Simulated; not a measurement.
Valence configurations of the radon ion Rn+. Calculated with a radial shooting solver on a logarithmic mesh with Libxc functionals: non-relativistic Kohn-Sham, BLYP, spin-polarised, spherical densities, point nucleus; open shells are filled with parallel spins first (spin-orbit coupling, left out, can overturn this in heavy ions); relativity is left out, which matters for an element this heavy. Order these by energy: [Xe] 4f14 5d10 6s1.5 6p5.5; [Xe] 4f13 5d10 6s2 6p6; [Xe] 4f14 5d10 6s1 6p6; [Hg] 6p5; [Xe] 4f14 5d9 6s2 6p6; [Xe] 4f13.5 5d10 6s2 6p5.5.

Answer. From the lowest, in eV above it: [Hg] 6p5 0.000; [Xe] 4f14 5d10 6s1.5 6p5.5 4.744; [Xe] 4f14 5d10 6s1 6p6 9.504; [Xe] 4f14 5d9 6s2 6p6 47.112; [Xe] 4f13.5 5d10 6s2 6p5.5 121.07; [Xe] 4f13 5d10 6s2 6p6 247.49. NIST lists [Hg] 6p5 as the ground configuration; this level of theory agrees among the configurations tried. The energies are those of spherical high-spin densities, not of single terms. Relativity is left out, which favours d and f over s occupation in heavy atoms.

Cost: 6 timed runs behind this took 0.32 s of wall time each, on one thread (processor not recorded).
